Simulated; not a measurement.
Values are calculated unless marked as measured or tabulated.
Species: Rn29+. Configuration: [Kr] 4d10 4f11. Level of theory: Dirac Kohn-Sham, PBEsol, spin-unpolarised, spherical densities, finite nucleus; open shells fill j = l - 1/2 first; Fermi nuclear charge, rms radius 5.6915 fm (a radial shooting solver on a logarithmic mesh with Libxc functionals).

Normalised radial functions P(r) = r R(r) (large component), r in bohr:

```
   r/bohr * 4p3/2 (the largest magnitude, 1.84, reaches the edge; | marks zero)
0.0006575                             *
0.0009499                             *
 0.001373                             *
 0.001967                             *
 0.002842                             *
 0.004107                             |*
 0.005934                             | *
 0.008505                             |  *
  0.01229                             |    *
  0.01775                             |       *
  0.02545                             |          *
  0.03677                             |           *
  0.05312                             |      *
  0.07676                         *   |
     0.11              *              |
    0.159                *            |
   0.2297                             |        *
   0.3292                             |                          *
   0.4756                             |                     *
   0.6872                             |      *
   0.9929                             |*
```

4p3/2: eigenvalue -1581.8 eV, 2 radial nodes at r = 0.0687, 0.201 bohr, <r> = 0.381 bohr, 90 % of the charge inside 0.548 bohr.

The run behind this took 0.09 s of wall time on one thread (processor not recorded).
